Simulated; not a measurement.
Coulomb parameter of the 6d shell of the hassium ion Hs+ in the model configuration [Rn] 5f14 6d6 7s1, as a second difference U = [E(n + 0.5) + E(n - 0.5) - 2 E(n)] / (0.5)^2 with all orbitals relaxed. "Bare": the charge of the atom changes with n. "Screened": the 7s shell takes up the change at fixed total charge, which measures U(6d,6d) + U(7s,7s) - 2 U(6d,7s). All-electron calculation, scalar-relativistic Kohn-Sham, PBE, spin-unpolarised, spherical densities, point nucleus. Program: a radial shooting solver on a logarithmic mesh with Libxc functionals. Estimate both.

Answer. U(bare) = 9.363 eV, U(screened by 7s) = 0.378 eV, against the Slater integral F0(6d,6d) = 12.358 eV with frozen orbitals.

Cost: 5 timed runs behind this took 0.22 to 0.23 s of wall time each (median 0.22 s), on one thread (processor not recorded).
